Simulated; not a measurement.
Input (BLYP/def2-TZVPD):

Input:
```yaml
crystal:
  periodic: [false, false, false]
  atoms:
    - {symbol: Se, position_ang: [-0.21568477, 0.07062466, 0.20484246]}
    - {symbol: H, position_ang: [-1.33018741, 0.14921132, -0.80206186]}
    - {symbol: O, position_ang: [1.08293369, -0.31880620, -0.77032271]}
basis:
  gaussian:
    orbitals: def2-TZVPD
hamiltonian:
  xc: {name: BLYP}
magnetization: {spin_polarized: true, initial_magnetization: 1}
output: {forces: true}
```

Output:

```
WARN dft: RAYON_NUM_THREADS=1 ignored (pool sized by the plan → 1); use --threads N
Functional definition: BLYP
integrals: 0.03 GiB planned
658 factors; their error is unknown
mean field: 0.31 GiB planned
mean field evaluation 1: about -67402.9856 eV, gradient 5.4e1 eV
mean field evaluation 2: about -67226.7067 eV, gradient 1.4e2 eV
mean field evaluation 4: about -67411.9717 eV, gradient 1.6e1 eV
mean field evaluation 8: about -67413.2264 eV, gradient 3.9e-1 eV
mean field evaluation 16: about -67413.2146 eV, gradient 7.5e-5 eV
mean field -67413.21458781 eV, -2477.3899417840 hartree, gradient 9.5e-6 eV, S^2 0.752899; 3 other end points of the search recorded, 0 dependent functions left out
the calculation of the forces begins
reference -67413.21488921 eV, -2477.3899528603 hartree; 22, 21 occupied and 84, 85 virtual orbitals, 658 factors
Total energy: -67413.21488921 eV, -2477.3899528603 hartree
Atom 0 at    -0.215685     0.070625     0.204842 Å, force    -0.350788     0.158014     0.644392 eV/Å
Atom 1 at    -1.330187     0.149211    -0.802062 Å, force    -0.306443     0.031009    -0.209053 eV/Å
Atom 2 at     1.082934    -0.318806    -0.770323 Å, force     0.657230    -0.189023    -0.435339 eV/Å
Dipole moment:    -0.473759     0.126042     0.240144 e Å
```
